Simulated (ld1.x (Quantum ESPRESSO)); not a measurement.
**tungsten (W) TM: all-electron and pseudo phase curves**

| Item | Value |
| --- | --- |
| Element | tungsten (W) |
| Generator | ld1.x (Quantum ESPRESSO) 7.5 |
| Type | norm-conserving Troullier–Martins (Kleinman–Bylander form) |
| Functional | Wu–Cohen |
| Relativity | scalar-relativistic |
| Frozen core | [Xe] |
| Valence charge | 20 |
| Reference configuration | 4f14 5d4.5 6s1.5 6p0 |
| Partial waves | 6p (bound, empty): rc 4.15 bohr; 5d (bound): rc 1.70 bohr; 4f (bound): rc 0.95 bohr; 6s (bound): rc 2.25 bohr |
| Local potential | the s channel |
| Core correction | none |

The phase is arctan(r·u′/u) with u = r·R(r), unwrapped; energies in Ry, scanned from -4 to 5 Ry. A pole is an energy at which the radial function vanishes at the test radius. The pseudo phase is shifted by a multiple of π to meet the all-electron one at the reference energy, and phase errors are pseudo minus all-electron; the curves can meet again beyond the range given. Levels narrower than the energy grid can be missing from the lists of poles. Where the grid stepped over a known ghost or core level, its pole and its step of π were put in at the level’s energy.

| channel | radius (bohr) | reference energy (Ry) | poles, all-electron | poles, pseudo | unbroken range about the reference energy with phases within 0.05 rad | phase error 1 Ry above the reference energy (rad) |
| --- | --- | --- | --- | --- | --- | --- |
| s | 4.49 | -0.40 | -0.18, 2.31 | -0.19, 2.05, 4.41 | below 0.6 | -0.034 |
| p | 4.49 | -0.09 | -3.11, 0.44, 3.15 | 0.43, 2.74 | -3.1 to 1.1 | -0.023 |
| d | 4.49 | -0.29 | -0.24, 1.59, 4.65 | -0.24, 1.68 | below 0.5 | +0.087 |
| f | 4.49 | -2.37 | 1.45, 3.64 | 1.68, 4.79 | below 0.5 | +0.000 |

Phases in the p channel:

```csv
E (Ry),all-electron,pseudo
-4.00,4.598,1.457
-3.52,4.590,1.449
-3.04,1.439,1.438
-2.56,1.426,1.425
-2.08,1.408,1.407
-1.60,1.381,1.380
-1.12,1.333,1.333
-0.64,1.215,1.214
-0.16,0.135,0.134
0.32,-1.508,-1.511
0.80,-1.704,-1.719
1.28,-1.975,-2.127
1.76,-3.945,-4.324
2.24,-4.540,-4.618
2.72,-4.657,-4.709
3.20,-4.718,-4.775
3.68,-4.770,-4.865
4.16,-4.839,-5.175
4.64,-5.015,-7.363
```

The calculation behind this took 2 s (wall time) on one thread (processor not recorded).
